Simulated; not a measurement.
Geometry (Å), basis 6-31G:
```xyz
3

B      0.00000     0.00000     0.00000
H      0.00000     0.00000     1.17438
H      0.00000     0.00000    -1.17438
```

Output of a run of the program:

```
WARN dft: RAYON_NUM_THREADS=1 ignored (pool sized by the plan → 1); use --threads N
Functional definition: HF
integrals: 0.00 GiB planned
278 factors; integrals over basis functions are off by at most 1.1e-7 eV
mean field: 0.04 GiB planned
mean field evaluation 1: about -692.5627 eV, gradient 7.4e0 eV
mean field evaluation 2: about -692.5599 eV, gradient 7.4e0 eV
mean field evaluation 4: about -692.8288 eV, gradient 1.7e-1 eV
mean field evaluation 8: about -692.8289 eV, gradient 1.1e-4 eV
mean field -692.82892756 eV, -25.4609934716 hartree, gradient 1.4e-6 eV, S^2 0.000000; 0 other end points of the search recorded, 0 dependent functions left out
1 core orbitals not correlated
reference -692.82892756 eV, -25.4609934716 hartree; 2, 2 occupied and 10, 10 virtual orbitals, 278 factors
configuration interaction: 0.01 GiB planned
state -694.14919199 eV, -25.5095122944 hartree
Total energy: -694.14919199 eV, -25.5095122944 hartree
```

Task: Write an input that produces this run.

Result: This is not unique; one that fits is 
Input:
```yaml
crystal:
  periodic: [false, false, false]
  atoms:
    - {symbol: B, position_ang: [0.00000000, 0.00000000, 0.00000000]}
    - {symbol: H, position_ang: [0.00000000, 0.00000000, 1.17438077]}
    - {symbol: H, position_ang: [-0.00000000, -0.00000000, -1.17438077]}
basis:
  gaussian:
    orbitals: 6-31G
total_charge: 1
magnetization: {spin_polarized: false}
correlation: {method: fci, electrons: outside_noble_gas}
```
